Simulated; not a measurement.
Isolated molecules relaxed with PBE0-D4/def2-TZVP; ΔE leaves out vibrations. CCSD(T)/CBS adds triple-zeta CCSD(T) − MP2 to the extrapolated MP2 energy (def2 sets, frozen cores). This one scheme is used for every species. DFT in def2-TZVPP. B3LYP here is the variant with VWN-RPA as its local correlation; programs differ in this. One conformer a species, not always the lowest.

Consider the redistribution: `O[SiH2][AlH][F]` + `O=CO[SiH2]F` → `O=CO[SiH2][SiH2]O` + `[F][AlH][F]`.

```
       level  ΔE (kJ/mol)
    B3LYP-D4        -62.9
        PBE0        -56.9
       B3LYP        -54.8
HF/CBS(def2)        -42.5
```

Task: What does CCSD(T)/CBS give? (Estimate.)

Result: Computed: -61.0 kJ/mol. The listed levels differ from it by -1.9, 4.1, 6.2, 18.5 kJ/mol.

Largest T1 diagnostic among the species: 0.015.

In def2-TZVPP, CCSD(T) changes the Hartree–Fock value by −17.2 kJ/mol (the triples alone add −3.1 kJ/mol) and MP2 changes it by −20.7 kJ/mol. The D4 term adds −8.1 kJ/mol with B3LYP and −4.6 kJ/mol with PBE0; it sums over pairs of atoms, weighted by their polarisabilities, and B3LYP, whose exchange is more repulsive, gets the larger term.

CCSD(T)/CBS has its own doubt, a few kJ/mol and more with outer-core shells, so smaller differences from it don't rank the levels.

Wall times of runs on species here: PBE0-D4/def2-TZVP vibrational analysis (3 runs), 21 s to 1.7 min each. They ran on 2 threads of Arm Neoverse V2 or Intel Xeon 6975P-C (where recorded). Some shared hosts; development build.
